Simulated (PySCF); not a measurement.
## UHF on No¹⁰¹⁺ (nobelium, charge +101)

Configuration: 1s1, 2S determinant. Computed with PySCF 2.14 in an even-tempered Gaussian basis (15 s from 410 bohr⁻², ratio 2.2; 7 p from 620 bohr⁻², ratio 2.4; 4 d from 1900 bohr⁻², ratio 2.4; 3 f from 2800 bohr⁻², ratio 2.4; 3 g from 4200 bohr⁻², ratio 2.4), with the non-relativistic Hamiltonian (point nucleus).

```json
{"Total energy": "-5201.997705 hartree", "One-electron energy": "-5201.9977 hartree", "Hartree (Coulomb) energy": "31.8750 hartree", "Exchange energy": "-31.8750 hartree", "Kinetic energy": "5201.99143 hartree", "⟨S²⟩": "0.7500", "⟨L²⟩": "0.000", "Sum of ⟨r⟩": "0.01471 bohr", "Sum of ⟨r²⟩": "0.0002884 bohr²", "Density at the nucleus (Gaussians lack the cusp)": "334000 bohr⁻³", "Spin density at the nucleus": "334000 bohr⁻³"}
```

```json
{"shell": "1s α", "electrons": "1", "mean orbital energy (hartree)": "-5201.99771", "rms radius, mean of both spins (bohr)": "0.0170"}
```

A non-relativistic calculation at this Z misses sizeable relativistic shifts.
